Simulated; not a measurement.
C$_{2}$H$_{4}$F$_{2}$Si, SMILES `FC1(F)C[SiH2]1`, 9 atoms. The species carries charge 0 and has multiplicity 1. All runs use 2 threads of an Arm Neoverse V2 on a shared host. Correlated methods freeze the cores.

Give the basis size and wall time and peak host memory of each of these runs. RKS BLYP-D4/def2-TZVPP energy; RKS PBE0-D4/def2-TZVP frequencies; RKS ωB97M-V/def2-SVP energy; RHF-MP2/def2-QZVPP energy; RHF-CCSD(T)/def2-SVP energy; RKS LC-ωPBE/def2-TZVPP energy; RHF-CCSD(T)/def2-TZVPP energy; RKS PBE0-D4/def2-SVP energy; RKS B2PLYP (frozen core)/def2-TZVPP energy; RKS r2SCAN-D4/def2-TZVPP energy and forces; direct RPA on PBE orbitals/def2-TZVPP energy; RKS ωB97M-V/def2-QZVPP energy. (An estimate is asked.)

The program gave: Other jobs shared the machine, so times are rough.

```tsv
level	job	functions	wall time	peak host memory (GiB)
RKS PBE0-D4/def2-SVP	energy	94	1.4 s	0.18
RKS BLYP-D4/def2-TZVPP	energy	222	3.1 s	0.25
RKS LC-ωPBE/def2-TZVPP	energy	222	3.8 s	0.35
RKS ωB97M-V/def2-SVP	energy	94	6 s	0.26
RHF-CCSD(T)/def2-SVP	energy	94	7 s	0.36
direct RPA on PBE orbitals/def2-TZVPP	energy	222	8 s	0.47
RKS r2SCAN-D4/def2-TZVPP	energy and forces	222	8 s	0.28
RKS B2PLYP (frozen core)/def2-TZVPP	energy	222	8 s	0.53
RKS ωB97M-V/def2-QZVPP	energy	418	26 s	1.4
RHF-MP2/def2-QZVPP	energy	418	30 s	2.2
RKS PBE0-D4/def2-TZVP	frequencies	185	3.2 min	0.43
RHF-CCSD(T)/def2-TZVPP	energy	222	3.2 min	3.6
```

LC-ωPBE has ω = 0.4 bohr⁻¹.
